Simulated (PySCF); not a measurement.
Compound: Ag(CO)F, CAgFO (singlet state).
Geometry (PBE0-D3(BJ)/def2-SVP, Å), atoms numbered from 1 in this order:
```xyz
4
CAgFO angstrom
Ag    -0.0095    0.0109   -0.7764
C      0.0036    0.0001    1.1773
O      0.0207   -0.0199    2.3048
F     -0.0149    0.0089   -2.7056
```

Theory: PBE0-D3(BJ)/def2-SVP geometry optimisation, gas phase, def2 core potentials past Kr (PySCF).

**Question.** Which atoms are bound to Ag1, and at what distances?

**Answer.** 2 atoms: F4 1.929 Å, C2 1.954 Å. The nearest atom not counted as bound is O3, at 3.08 Å.

**Question.** What is the shape at Ag1?

**Answer.** Linear: angle 179.6°.

**Question.** What are the other bond lengths?

**Answer.** C2–O3 1.128 Å.

**Question.** Give some angles away from the centre.

**Answer.** Ag1–C2–O3 179.1°.

**Question.** What are the rotational constants (commonest isotopes, rigid rotor)?

**Answer.** B = 1944 MHz (linear).

Point group: C∞v (tolerance 0.08 Å). Charge 0, singlet. Stationary, but not proved a minimum.

The run took 7.0 s on one thread, x86-64 server, shared host. These figures are those of the optimisation.
